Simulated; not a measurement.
Species: Al23As23H52 rod of 10 cages, charge 0, multiplicity 1, gas phase. Level: PBE-D3(BJ)/def2-SVP.  1 Ha = 27.2114 eV.

```csv
state (all at the geometry of the parent),total energy (Ha)
"parent, N electrons",-57014.87308
N − 1 electrons,-57014.65333
N + 1 electrons,-57014.96604
```

The Kohn–Sham HOMO–LUMO gap of the parent is 0.85 eV, and the atom farthest from the centroid lies 13.1 Å from it.

Q: Work out the vertical ionisation energy, the vertical electron affinity and the fundamental gap. Read what the fundamental gap exceeds the Kohn–Sham gap by as a charging energy e²/C, and give C and the radius of a conducting sphere of that capacitance.

A: IE = E(N − 1) − E(N) = 0.21975 Ha = 5.98 eV. EA = E(N) − E(N + 1) = 0.09296 Ha = 2.53 eV. Both are measured against an electron at rest far away. Fundamental gap IE − EA = 3.45 eV. The basis has no diffuse functions, which puts the anion too high, so the affinity is too small and the gap too large. Charging energy U = 3.45 − 0.85 = 2.60 eV. C = e²/U = 0.1602 aF·eV / 2.60 eV = 0.062 aF. A sphere has C = 4πε₀R, so R = 14.40 eV·Å / U = 5.5 Å, against 13.1 Å to the farthest nucleus. The reading is a model: it holds as far as a semilocal functional adds the electron as a classical charge, and a dielectric around the species lowers U.
